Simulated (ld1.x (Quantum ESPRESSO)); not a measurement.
Scattering properties, ultrasoft potential for chromium (Cr)

| Quantity | Value |
| --- | --- |
| Element | chromium (Cr) |
| Generator | ld1.x (Quantum ESPRESSO) 7.5 |
| Type | ultrasoft |
| Functional | PBE |
| Relativity | fully relativistic |
| Frozen core | [Ar] |
| Valence charge | 6 |
| Reference configuration | 3d5 4s0 4p1 |
| Partial waves | 4s (bound, empty): rcut 2.35, rcutus 2.55 bohr; 4s channel at 0.35 Ry: rcut 2.35, rcutus 2.55 bohr; 4p (bound): rcut 2.70, rcutus 2.95 bohr; 4p channel at 1.3 Ry: rcut 2.70, rcutus 2.95 bohr; 3d (bound): rcut 1.25, rcutus 1.40 bohr; 3d channel at 3.8 Ry: rcut 1.25, rcutus 1.40 bohr |
| Local potential | all-electron potential smoothed inside 1.65 bohr (lloc = -1) |
| Core correction | none |
| Augmentation charge | PSQ, inside the norm-conserving radii |

Open shells are filled in proportion to 2j + 1 (rel_dist='average').

The phase is arctan(r·u′/u) with u = r·R(r), unwrapped; energies in Ry, scanned from -2 to 5 Ry. A pole is an energy at which the radial function vanishes at the test radius. The pseudo phase is shifted by a multiple of π to meet the all-electron one at the reference energy, and phase errors are pseudo minus all-electron; the curves can meet again beyond the range given. Levels narrower than the energy grid can be missing from the lists of poles.

Q: For each channel, where are the poles, and over which energies does the pseudopotential scatter like the atom?

A:

```json
{"channel": "s", "radius (bohr)": "3.21", "reference energy (Ry)": "-0.36", "poles, all-electron": "0.65", "poles, pseudo": "0.65", "unbroken range about the reference energy with phases within 0.05 rad": "the whole range", "phase error 1 Ry above the reference energy (rad)": "+0.000"}
{"channel": "p1/2", "radius (bohr)": "3.21", "reference energy (Ry)": "-0.13", "poles, all-electron": "1.37", "poles, pseudo": "1.37, 4.34", "unbroken range about the reference energy with phases within 0.05 rad": "below 3.0", "phase error 1 Ry above the reference energy (rad)": "-0.000"}
{"channel": "p3/2", "radius (bohr)": "3.21", "reference energy (Ry)": "-0.13", "poles, all-electron": "1.39", "poles, pseudo": "1.39, 4.26", "unbroken range about the reference energy with phases within 0.05 rad": "below 3.0", "phase error 1 Ry above the reference energy (rad)": "-0.000"}
{"channel": "d3/2", "radius (bohr)": "3.21", "reference energy (Ry)": "-0.32", "poles, all-electron": "-0.22, 2.71", "poles, pseudo": "-0.22, 2.71", "unbroken range about the reference energy with phases within 0.05 rad": "the whole range", "phase error 1 Ry above the reference energy (rad)": "+0.000"}
{"channel": "d5/2", "radius (bohr)": "3.21", "reference energy (Ry)": "-0.31", "poles, all-electron": "-0.22, 2.72", "poles, pseudo": "-0.22, 2.72", "unbroken range about the reference energy with phases within 0.05 rad": "the whole range", "phase error 1 Ry above the reference energy (rad)": "+0.000"}
```

Phases in the s channel:

```json
{"E (Ry)": "-2.00", "all-electron": "1.299", "pseudo": "1.299"}
{"E (Ry)": "-1.52", "all-electron": "1.230", "pseudo": "1.230"}
{"E (Ry)": "-1.04", "all-electron": "1.067", "pseudo": "1.067"}
{"E (Ry)": "-0.56", "all-electron": "0.331", "pseudo": "0.331"}
{"E (Ry)": "-0.08", "all-electron": "-1.184", "pseudo": "-1.184"}
{"E (Ry)": "0.40", "all-electron": "-1.499", "pseudo": "-1.499"}
{"E (Ry)": "0.88", "all-electron": "-1.619", "pseudo": "-1.619"}
{"E (Ry)": "1.36", "all-electron": "-1.706", "pseudo": "-1.706"}
{"E (Ry)": "1.84", "all-electron": "-1.808", "pseudo": "-1.808"}
{"E (Ry)": "2.32", "all-electron": "-2.004", "pseudo": "-2.003"}
{"E (Ry)": "2.80", "all-electron": "-2.711", "pseudo": "-2.714"}
{"E (Ry)": "3.28", "all-electron": "-4.069", "pseudo": "-4.079"}
{"E (Ry)": "3.76", "all-electron": "-4.434", "pseudo": "-4.441"}
{"E (Ry)": "4.24", "all-electron": "-4.560", "pseudo": "-4.566"}
{"E (Ry)": "4.72", "all-electron": "-4.626", "pseudo": "-4.632"}
```

The run behind this took 2.6 s of wall time on one thread (processor not recorded).
